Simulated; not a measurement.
Values are calculated unless marked as measured or tabulated.
Ionisation ladder of argon, from Ar III to Ar VIII. Each ion is in the ground configuration listed by NIST, and IE = E(next ion) - E(this ion). Code: a radial shooting solver on a logarithmic mesh with Libxc functionals. Model: non-relativistic Kohn-Sham, PBEsol, spin-polarised, spherical densities, point nucleus; open shells are filled with parallel spins first.

\begin{tabular}{lrrrrrrrrr}
species & configuration & E (hartree) & IE, Delta-SCF (eV) & -e(HOMO) (eV) & HOMO & <r> HOMO (bohr) & IE, NIST (eV) & kind & error (eV) \\ \hline
Ar III & [Ne] 3s2 3p4 & -525.01031 & 40.463 & 33.955 & 3p down & 1.48 & 40.74 & semi-emp. & -0.272 \\
Ar IV & [Ne] 3s2 3p3 & -523.52330 & 59.104 & 51.513 & 3p up & 1.39 & 59.6 & semi-emp. & -0.476 \\
Ar V & [Ne] 3s2 3p2 & -521.35126 & 74.781 & 66.829 & 3p up & 1.33 & 74.8 & semi-emp. & -0.059 \\
Ar VI & [Ne] 3s2 3p1 & -518.60312 & 90.947 & 82.819 & 3p up & 1.28 & 91.29 & exp. & -0.343 \\
Ar VII & [Ne] 3s2 & -515.26089 & 123.55 & 115.54 & 3s & 1.19 & 124.4 & semi-emp. & -0.9 \\
Ar VIII & [Ne] 3s1 & -510.72065 & 143.46 & 135.26 & 3s up & 1.16 & 143.46 & semi-emp. & 0.0 \\
\end{tabular}

Reference values: NIST Atomic Spectra Database (exp. = measured, semi-emp. = semi-empirical, theory = theoretical value adopted there). Errors are taken from the NIST values before rounding. The ionisation energy per charge of the ion left behind rises most, in proportion, at Ar VII ([Ne] 3s2), from 15.158 to 17.649 eV. Against the entries that are not theoretical the mean signed error is -0.4 % and the largest -0.8 %. Open shells are spherical and high-spin; term and fine-structure splittings are not resolved.

Timing: 7 timed runs behind this took 0.06 to 2.6 s of wall time each (median 0.08 s), on one thread (processor not recorded).
